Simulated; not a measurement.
Reactions of `CB[Si](Cl)(Cl)Cl`.

Isolated molecules relaxed with PBE0-D4/def2-TZVP; ΔE leaves out vibrations. CCSD(T)/CBS adds triple-zeta CCSD(T) − MP2 to the extrapolated MP2 energy (def2 sets, frozen cores). This one scheme is used for every species, atoms too. For atomizations the MP2-based limit and the directly extrapolated one differ by several kJ/mol either way, and by 10 to 25 for some Ge, Se and Sn compounds, so smaller differences from it don't rank the levels. DFT in def2-TZVPP. No spin–orbit coupling; open shells (•) take unrestricted orbitals. Spin–orbit coupling would lower the free atoms: a little for B, C, Cl, Si. def2 core potentials past Kr. For Au outer-core shells are correlated without core-valence functions, so the limit isn't a true one: a few kJ/mol of doubt a bond, and 10 to 20 or more in all where bonds break to atoms. Scalar relativity is left out up to krypton. One conformer a species, not always the lowest. Close contacts that the SMILES don't draw, and that count in the energies: Cl···Zn 2.90 Å in `[CH3][Zn][S][Si](Cl)(Cl)Cl`; H···Al 1.95 Å in `CB[NH][AlH2]`.

| reaction | HF/CBS(def2) (eV) | ωB97M-V (eV) | MP2/CBS(def2) (eV) | B2PLYP (eV) | CCSD(T)/CBS(def2) (eV) |
| --- | --- | --- | --- | --- | --- |
| `CB[Si](Cl)(Cl)Cl` + `[CH3][Zn][S][Si](F)(F)F` → `[CH3][Zn][S][Si](Cl)(Cl)Cl` + `CB[Si](F)(F)F` | 0.18 | 0.08 | 0.02 | 0.11 | 0.06 |
| `CB[Si](Cl)(Cl)Cl` + `CC#CC` → `CBCC#CC` + trichlorosilane | -0.07 | -0.15 | -0.23 | -0.14 | -0.14 |
| `CB[Si](Cl)(Cl)Cl` + `[NH2][AlH2]` → `CB[NH][AlH2]` + trichlorosilane | -1.26 | -1.33 | -1.35 | -1.31 | -1.31 |
| `CB[Si](Cl)(Cl)Cl` → `B[Si](Cl)(Cl)Cl` + `[CH2]` (triplet) | 3.50 | 5.18 | 5.26 | 5.02 | 5.11 |
| `CB[Si](Cl)(Cl)Cl` + silanol → `[SiH3]O[Si](Cl)(Cl)Cl` + `BC` | -1.66 | -1.39 | -1.43 | -1.39 | -1.37 |
| `CB[Si](Cl)(Cl)Cl` + `[OH][Au]` → `C[O][Au]` + `B[Si](Cl)(Cl)Cl` | 1.05 | 1.24 | 1.30 | 1.13 | 1.20 |
| `CB[Si](Cl)(Cl)Cl` + HCl → silicon tetrachloride + `BC` | -1.10 | -1.02 | -1.08 | -1.00 | -0.97 |
| `CB[Si](Cl)(Cl)Cl` + `C[SiH2]F` → `CB[SiH](C)F` + trichlorosilane | 0.18 | 0.21 | 0.23 | 0.20 | 0.20 |
| `CB[Si](Cl)(Cl)Cl` → B• + C• + 3 Cl• + 4 H• + Si• | 28.17 | 36.97 | 37.58 | 36.11 | 36.63 |
| `CB[Si](Cl)(Cl)Cl` + H₂ → `B[Si](Cl)(Cl)Cl` + CH₄ | -0.38 | -0.08 | -0.05 | -0.15 | -0.10 |

Largest T1 diagnostic: 0.033, for `C[O][Au]`, so its coupled-cluster energy is less sure.

Wall-clock times of runs on species here (2 to 15 atoms): PBE0-D4/def2-TZVPP single point (22 runs), 0.05 to 4.6 s each on 2 to 4 threads, plus one NVIDIA H100 GPU for 3 of the runs; wB97M-V/def2-TZVPP single point (22 runs), 0.15 to 15 s each on 2 to 4 threads, plus one NVIDIA H100 GPU for 3 of the runs; CCSD(T)/def2-TZVPP single point (20 runs), 0.1 s to 9.3 min each on 2 to 4 threads, plus one NVIDIA H100 GPU for 2 of the runs; PBE0-D4/def2-TZVP vibrational analysis (19 runs), 0.15 s to 3.3 min each on 2 to 4 threads, plus one NVIDIA H100 GPU for 2 of the runs. They ran on various AMD EPYC, Arm Neoverse and Intel Xeon processors (where recorded). Some hosts and some GPUs were shared, so the times are rough. The program was a development build.
